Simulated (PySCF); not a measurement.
ClPb (SMILES [Cl][Pb]), doublet, at a GFN2-xTB geometry (such geometries of metal compounds can be far from the true shape) (the spin is typed, not shown lowest) (core potentials on Pb).

Input for PySCF:
```python
from pyscf import gto, scf, dft

mol = gto.M(
    atom='''
Pb   -0.00000000   -0.00000000   -0.43472468
Cl    0.00000000    0.00000000    2.09690730
''',
    basis='def2-svp',
    ecp={'Pb': 'def2-svp'},
    spin=1,
    verbose=3,
)

mf = dft.UKS(mol)
mf.xc = 'tpss'
mf.kernel()
mf.analyze()
```

What does this run give for the nuclear repulsion energy, HOMO energy, total energy, dipole moment?


```
Item                            Result
------------------------  ------------
nuclear repulsion energy    78.1758 Eh
HOMO energy                   -3.88 eV
total energy              -652.9237 Eh
dipole moment                   3.56 D
```

These values belong to the state on which the SCF converged, which isn't shown to be the lowest.
